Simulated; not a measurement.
These are frozen-core CCSD(T)/cc-pVTZ // B3LYP-D3(BJ)/def2-TZVP run with values and carry that method's errors. The geometry is that of the parent before the electron was removed.

Input:
```yaml
crystal:
  periodic: [false, false, false]
  atoms:
    - { symbol: C, position_ang: [-0.748139, -0.446814, 0.063501] }
    - { symbol: C, position_ang: [0.023613, 0.788239, -0.322375] }
    - { symbol: O, position_ang: [-0.453746, 1.770748, -0.804164] }
    - { symbol: Se, position_ang: [1.970867, 0.747561, 0.009686] }
    - { symbol: H, position_ang: [-0.634997, -0.636371, 1.131669] }
    - { symbol: H, position_ang: [-1.799245, -0.299116, -0.178972] }
    - { symbol: H, position_ang: [-0.358702, -1.312442, -0.473494] }
    - { symbol: H, position_ang: [2.000349, -0.611805, 0.574147] }
basis:
  gaussian: { orbitals: cc-pVTZ }
correlation:
  method: ccsd_t
total_charge: 1
magnetization:
  spin_polarized: true
  initial_magnetization: 1
```

Output:

```
WARN dft: RAYON_NUM_THREADS=2 ignored (pool sized by the plan → 2); use --threads N
Functional definition: HF
1123 factors; integrals over basis functions are off by at most 9.8e-4 eV
mean field evaluation 1: about -69450.0150 eV, gradient 4.2e1 eV
mean field evaluation 2: about -69450.0188 eV, gradient 4.2e1 eV
mean field evaluation 4: about -69458.1682 eV, gradient 5.5e0 eV
mean field evaluation 8: about -69458.4395 eV, gradient 3.6e-1 eV
mean field evaluation 16: about -69458.4699 eV, gradient 1.7e-3 eV
mean field evaluation 32: about -69457.5124 eV, gradient 6.7e0 eV
mean field evaluation 64: about -69458.4656 eV, gradient 3.1e-1 eV
mean field evaluation 96: about -69454.4015 eV, gradient 1.6e1 eV
mean field evaluation 128: about -69458.3719 eV, gradient 1.1e-3 eV
mean field evaluation 160: about -69454.7871 eV, gradient 4.8e0 eV
mean field -69458.46986349 eV, -2552.5516868413 hartree, gradient 3.9e-6 eV, S^2 0.864810; 7 other end points of the search recorded, 0 dependent functions left out
determinant -69458.46986349 eV, -2552.5516868413 hartree, with singles and doubles -69479.80214839 eV, -2553.3356338520 hartree
determinant -69458.37192203 eV, -2552.5480875591 hartree, with singles and doubles -69479.46427740 eV, -2553.3232173219 hartree
determinant -69458.46986349 eV, -2552.5516868413 hartree, with singles and doubles -69479.64778041 eV, -2553.3299609335 hartree
determinant -69458.37192203 eV, -2552.5480875591 hartree, with singles and doubles -69479.33665734 eV, -2553.3185273714 hartree
12 core orbitals not correlated
reference -69458.46986349 eV, -2552.5516868413 hartree; 17, 16 occupied and 160, 161 virtual orbitals, 1123 factors
second order -20.20110325 eV of doubles, -0.00000000 eV of singles
cycle   1  -21.17791398 eV  change    2.9e-6 eV  update   3.2e-6
perturbative correction -0.95272664 eV, -0.0350120583 hartree
Total energy: -69480.60050411 eV, -2553.3649728836 hartree
```

Cost: roughly 30 core-minutes.
